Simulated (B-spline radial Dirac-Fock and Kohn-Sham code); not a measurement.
## How the binding energies of Po¹¹⁺ add up

System: Po¹¹⁺, configuration [Xe] 4f14 5d5; nuclear rms radius 5.5628 fm (A = 209).

Input file task.json (cfg lists n, l and occupation; rrms is the nuclear radius in fm):

```json
{"items": [{
  "Z": 84,
  "q": 11,
  "cfg": [[1, 0, 2], [2, 0, 2], [2, 1, 6], [3, 0, 2], [3, 1, 6], [3, 2, 10], [4, 0, 2], [4, 1, 6], [4, 2, 10], [4, 3, 14], [5, 0, 2], [5, 1, 6], [5, 2, 5]],
  "A": 209,
  "rrms": 5.5628,
  "do": ["binding"]
}]}
```

Launch: `python xray_run.py task.json out`

Level of theory: multi-electron Dirac-Fock with separately optimised hole states, Breit and Lamb-shift corrections added in first order; an atomic code on a B-spline grid. Correlation and solid-state effects are left out. Energies are counted from the vacuum level.

All terms are in eV, carry their sign (relaxation lowers the binding energy) and add up to the binding energy; ⟨r⟩ is the mean radius of the orbital in the initial state.

```csv
subshell,−ε (Koopmans),relaxation,Breit,QED,binding energy,⟨r⟩ (bohr)
1s,93927.6,-91.07,-350.74,-185.84,93300.0,0.016
2s,17262.0,-52.42,-41.52,-29.06,17139.0,0.065
2p1/2,16570.3,-57.58,-68.65,-1.14,16443.0,0.053
2p3/2,14110.3,-53.07,-39.07,-3.40,14014.7,0.062
3s,4405.6,-27.27,-7.89,-6.82,4363.6,0.168
3p1/2,4094.5,-28.59,-13.43,-0.45,4052.1,0.159
3p3/2,3534.9,-26.13,-7.08,-0.88,3500.8,0.175
3d3/2,3032.6,-29.41,-5.91,0.50,2997.8,0.152
3d5/2,2915.5,-28.56,-3.83,0.20,2883.3,0.157
4s,1207.4,-9.40,-1.72,-1.74,1194.5,0.369
4p1/2,1070.5,-9.43,-2.99,-0.08,1058.0,0.370
4p3/2,929.6,-8.12,-1.37,-0.19,920.0,0.403
4d3/2,706.9,-8.24,-0.91,0.14,697.9,0.406
4d5/2,680.3,-7.83,-0.44,0.07,672.1,0.417
4f5/2,389.6,-8.04,0.06,0.11,381.8,0.421
4f7/2,383.4,-7.83,0.26,0.09,376.0,0.427
5s,373.1,-1.49,-0.37,-0.39,370.8,0.798
5p1/2,320.0,-1.38,-0.60,-0.01,318.0,0.836
5p3/2,289.5,-1.09,-0.25,-0.03,288.1,0.904
5d,211.0,-0.76,-0.07,0.02,210.2,1.040
```

For the deepest level, K (1s), the Breit terms make up -0.376 % of the binding energy, QED -0.199 % and orbital relaxation -0.098 %.

Going to the tabulated ground configuration of the next ion removes an electron from O4,5 (5d), computed at 210.2 eV. NIST lists 209 ± 2.5 eV as the ionisation energy of this species (theoretical), -1.18 eV from the computed value, within the stated uncertainty.
